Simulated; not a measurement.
Name a neutral molecule of B, C, O, Si and H with HOMO–LUMO gap (ωB97M-V/def2-TZVPP) between 11.00 and 11.30 eV and LUMO energy (ωB97M-V/def2-TZVPP) between 1.00 and 1.30 eV (PBE0-D4/def2-TZVP geometry).

`CB(O)[SiH3]` (11.07 eV, 1.24 eV); `B1C[SiH2][SiH2]O1` (11.11 eV, 1.29 eV). Other molecules can fit too; these were computed, each in one conformer that needn't be the lowest.

Wall-clock time of a run on species here: PBE0-D4/def2-TZVP vibrational analysis, 3.1 min. It ran on 2 threads of Intel Xeon Platinum 8259CL. Shared host; development build.
